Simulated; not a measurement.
A set of 12 reactions (ligand exchange), with CCSD(T)/CBS values in kJ/mol:

```
                                                                    reaction     ΔE
                     `[SiH3]CCCl` + `OP[SiH3]` → `OP([SiH3])[SiH3]` + `CCCl`  -28.0
                                 `CB(P)C[SiH3]` + H₂S → `CB(S)C[SiH3]` + PH₃  -64.3
                                `O[CH2][Zn][I]` + H–F → `O[CH2][Zn][F]` + HI   84.9
                  `F[SiH](Cl)[GeH2][Cl]` + HI → `F[SiH](Cl)I` + `[Cl][GeH3]`  -77.5
                       `F[Si]([SiH3])(Cl)Br` + NH₃ → `N[Si](F)(Cl)Br` + SiH₄  -70.8
                        `S[SiH]1C[SiH2]N1` + HCl → `Cl[SiH]1C[SiH2]N1` + H₂S  -41.0
            `S[SiH2][O][GeH3]` + `[SiH3]S` → `[SiH3]S[SiH2]S` + `[OH][GeH3]`   51.3
               `C[SiH2][SiH2][SiH3]` + `NCF` → `FCN[SiH2][SiH3]` + `C[SiH3]`  -28.7
            `[OH][Zr]([F])([Cl])[I]` + HCl → `[OH][Zr]([Cl])([Cl])[I]` + H–F    8.6
  `N[SiH2][SiH](N)F` + `N[SiH](N)Cl` → `N[Si@H](F)N[Si@@H](N)Cl` + `N[SiH3]`  -92.0
`[SiH3][O][Al]([Cl])[O][SiH3]` + H₂S → `[SiH3][O][Al]([SH])[Cl]` + `O[SiH3]`   45.1
                          `O[CH2][InH][OH]` + NH₃ → `[NH2][InH][OH]` + CH₃OH  -36.6
```

Calculated with an electronic-structure code (gas phase, PBE0-D4/def2-TZVP geometries, no zero-point term in ΔE). CCSD(T)/CBS adds triple-zeta CCSD(T) − MP2 to the extrapolated MP2 energy (def2 sets, frozen cores). This one scheme is used for every species. Functionals use def2-TZVPP. B3LYP here is the variant with VWN-RPA as its local correlation; programs differ in this. Elements past krypton have def2 core potentials. For Br, Ge, I, In, Zr outer-core shells are correlated without core-valence functions, which leaves a few kJ/mol of doubt a bond. Scalar relativity is left out up to krypton. One conformer a species, not always the lowest.

(1) Give the mean, mean absolute and largest difference (level minus CCSD(T)/CBS, kJ/mol) for: r2SCAN-D4, PBE0-D4, B3LYP-D4, ωB97X-V, B2PLYP, PBE, r2SCAN, PBE0, HF/def2-TZVPP, HF/def2-QZVPP, MP2/def2-QZVPP, SCS-MP2/def2-QZVPP, MP2/CBS(def2), CCSD/CBS(def2). (An estimate is asked.)

The largest T1 diagnostic in the set is 0.016, for `[NH2][InH][OH]` (customary mark 0.02).

CCSD(T)/CBS is a level of theory with its own doubt, and the functionals carry their triple-zeta basis error, so these figures describe this set and don't rank the functionals.

## Answers

(1) The program gave:
```csv
level,mean,mean absolute,largest
r2SCAN-D4,0.9,4.8,-11.1
PBE0-D4,2.8,7.2,14.0
B3LYP-D4,1.5,4.4,-11.9
ωB97X-V,0.7,3.9,16.3
B2PLYP,-0.2,4.3,-11.9
PBE,4.3,12.3,26.3
r2SCAN,0.8,4.9,11.9
PBE0,2.8,6.9,16.5
HF/def2-TZVPP,-2.5,13.4,25.2
HF/def2-QZVPP,-2.8,13.9,26.6
MP2/def2-QZVPP,-3.2,3.8,-9.5
SCS-MP2/def2-QZVPP,-2.9,5.2,-9.6
MP2/CBS(def2),-3.3,4.6,-11.8
CCSD/CBS(def2),0.1,2.1,4.2
```

Wall-clock times of runs on species here (2 to 15 atoms): PBE0-D4/def2-TZVPP single point (42 runs), 0.15 to 8.1 s each on 2 to 4 threads, plus one NVIDIA H100 GPU for one of the runs; wB97X-V/def2-TZVPP single point (42 runs), 0.4 to 19 s each on 2 to 4 threads, plus one NVIDIA H100 GPU for one of the runs; MP2/def2-QZVPP single point (28 runs), 4.3 to 43 s each on 2 to 4 threads, plus one NVIDIA H100 GPU for one of the runs; PBE0-D4/def2-TZVP vibrational analysis (35 runs), 1.2 s to 4.8 min each on 2 to 4 threads. They ran on various AMD EPYC, Arm Neoverse and Intel Xeon processors (where recorded). Some hosts and some GPUs were shared, so the times are rough. The program was a development build.
